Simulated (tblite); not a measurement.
Run record: tight-binding relaxation, `CCC(BC[SiH3])CC`.

Computed with GFN2-xTB geometry optimisation, gas phase (tblite 0.8.0). Start geometry: from a force field or distance geometry. A driver script takes a list of jobs; this job's settings line and coordinates (Å) are shown.

Command:
```bash
OMP_NUM_THREADS=1 python probes_run.py task.json out
```

Input:
```
{"job": {"kind": "relax", "xc": "GFN2-xTB", "basis": "xTB"}, "charge": 0, "multiplicity": 1}
C     -1.697900    -2.047800     0.887000
C     -1.690400    -0.783100     0.066500
C     -0.544000     0.148100     0.378700
B      0.869600    -0.519000     0.113800
C      2.159100     0.384100     0.034500
Si     3.751400    -0.551300     0.102500
C     -0.747300     1.362000    -0.522600
C     -2.049300     2.047200    -0.256000
H     -0.722700    -2.465000     1.153100
H     -2.215600    -2.821100     0.261100
H     -2.334300    -1.981000     1.803800
H     -2.636000    -0.234200     0.278700
H     -1.726600    -1.037800    -0.996800
H     -0.649100     0.455900     1.444800
H      0.943000    -1.684900     0.276100
H      2.145800     1.072400     0.930600
H      2.193300     1.047000    -0.843300
H      3.714100    -1.878900    -0.505700
H      4.730000     0.256100    -0.680800
H      4.240300    -0.639300     1.497900
H      0.082500     2.098800    -0.452700
H     -0.777900     1.012700    -1.591100
H     -2.712100     1.891700    -1.120600
H     -1.822400     3.126900    -0.186700
H     -2.514400     1.764500     0.715200
```

Question: Estimate the output.

Answer: 
```
step      E/eV     max force
  0    -664.84288    2.198
  1    -665.06007    0.758
  2    -665.13966    0.628
  3    -665.21248    0.625
  4    -665.25815    0.395
  5    -665.28193    0.271
  6    -665.29969    0.303
  7    -665.31674    0.326
  8    -665.33054    0.259
  9    -665.34082    0.186
... (218 lines left out)
228    -665.82175    0.017
229    -665.82182    0.017
230    -665.82190    0.019
231    -665.82198    0.021
232    -665.82205    0.017
233    -665.82210    0.014
234    -665.82213    0.011
235    -665.82216    0.014
236    -665.82219    0.012
237    -665.82222    0.009
```

«max force» is the largest atomic force in eV/Å.

Question: From which step on does the largest force stay under 0.1 eV/Å, and how much energy is left to gain from there?

Answer: From step 143 (0.080 eV/Å), 30.9 meV above the end.

In short: energy lowered by 22.6 kcal/mol over 237 steps; largest atomic force 0.009 eV/Å at the end.

Question: Where do the atoms end?

Answer: 1.125 Å rms from the input after alignment:
```
atom  x, y, z in Å
C1    -0.9033   -2.0042    1.0009
C2    -1.4778   -0.8708    0.1591
C3    -0.4505    0.2524   -0.0400
B4     0.8315   -0.2250   -0.8518
C5     2.2363    0.3057   -0.4736
Si6    2.9630   -0.8509    0.8685
C7    -1.0727    1.4454   -0.7986
C8    -2.0843    2.2325    0.0286
H9    -0.0075   -2.4079    0.5326
H10   -1.6295   -2.8069    1.1148
H11   -0.6332   -1.6440    1.9918
H12   -2.3737   -0.4872    0.6524
H13   -1.7764   -1.2608   -0.8166
H14   -0.1691    0.6238    0.9530
H15    0.7070   -0.9840   -1.7388
H16    2.2234    1.3048   -0.0370
H17    2.9453    0.3131   -1.3014
H18    2.9718   -2.2447    0.4166
H19    4.3417   -0.4236    1.1322
H20    2.1855   -0.7487    2.1059
H21   -0.2726    2.1245   -1.1051
H22   -1.5519    1.0772   -1.7081
H23   -2.9381    1.6163    0.2971
H24   -2.4510    3.0863   -0.5380
H25   -1.6247    2.6011    0.9435
```

Question: How long does this job take on one thread, Arm Neoverse V2 (aarch64), no GPU, shared host with 192 logical CPUs at a one-minute load of 72?

Answer: About 1.8 s.
Labels such as C1 count atoms from 1, the log's own numbers from 0.
